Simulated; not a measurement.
Reactions of C3H9NSi, SMILES `CN=C(C)[SiH3]`.

Calculated with an electronic-structure code (gas phase, PBE0-D4/def2-TZVP geometries, no zero-point term in ΔE). CBS: MP2 limit from def2 TZ/QZ plus the TZ coupled-cluster correction, frozen cores. This one scheme is used for every species. Double bonds are as drawn, so ΔE can hold a change between cis and trans. DFT in def2-TZVPP. Triplets are unrestricted, without spin–orbit coupling. For Ga outer-core shells are correlated without core-valence functions, which leaves a few kJ/mol of doubt a bond. Scalar relativity is left out up to krypton. Each species was taken in one conformer, which may not be the lowest.

```csv
reaction,CCSD(T)/CBS(def2) (kJ/mol)
`C/N=C(\C)[SiH3]` + `O=CC(F)(F)Cl` → `O=CC(F)(F)[SiH3]` + `C/N=C(/C)Cl`,-28
`C/N=C(\C)[SiH3]` → `CCC(=N)[SiH3]`,-24
`C/N=C(\C)[SiH3]` → `CC([SiH3])C=N`,-31
`C/N=C(\C)[SiH3]` + `[OH][Ga]([OH])[OH]` → `C[O][Ga]([OH])[OH]` + `C/N=C\[SiH3]`,80
`C/N=C(\C)[SiH3]` → `C/N=C\[SiH3]` + `[CH2]` (triplet),?
`C/N=C(\C)[SiH3]` + `N[SiH](N)Cl` → `N[SiH](Cl)N[SiH3]` + `C/C=N/C`,-79
`C/N=C(\C)[SiH3]` → `C/C=N/C` + `[SiH2]`,210
`C/N=C(\C)[SiH3]` + `[OH][AlH][CH2]F` → `C[O][AlH][CH2]F` + `CC(=N)[SiH3]`,34
`C/N=C(\C)[SiH3]` → `CC(C)[Si]N`,?
`C/N=C(\C)[SiH3]` → `[CH2]` (triplet) + `CC(=N)[SiH3]`,?
```

Question: Fill in the missing values. (Estimate.)

Answer: the program gave: `C/N=C(\C)[SiH3]` → `C/N=C\[SiH3]` + `[CH2]` (triplet): +452.4 kJ/mol; `C/N=C(\C)[SiH3]` → `CC(C)[Si]N`: -98.4 kJ/mol; `C/N=C(\C)[SiH3]` → `[CH2]` (triplet) + `CC(=N)[SiH3]`: +407.5 kJ/mol.

Largest T1 diagnostic: 0.014, for `[OH][Ga]([OH])[OH]`.

Wall times of runs on species here (3 to 14 atoms): PBE0-D4/def2-TZVPP single point (18 runs), 0.25 to 11 s each on 2 to 4 threads; CCSD(T)/def2-TZVPP single point (18 runs), 0.35 s to 8.3 min each on 2 to 4 threads, plus one NVIDIA H100 GPU for 2 of the runs. They ran on various AMD EPYC, Arm Neoverse and Intel Xeon processors (where recorded). Some hosts and some GPUs were shared with other jobs. The program was a development build.
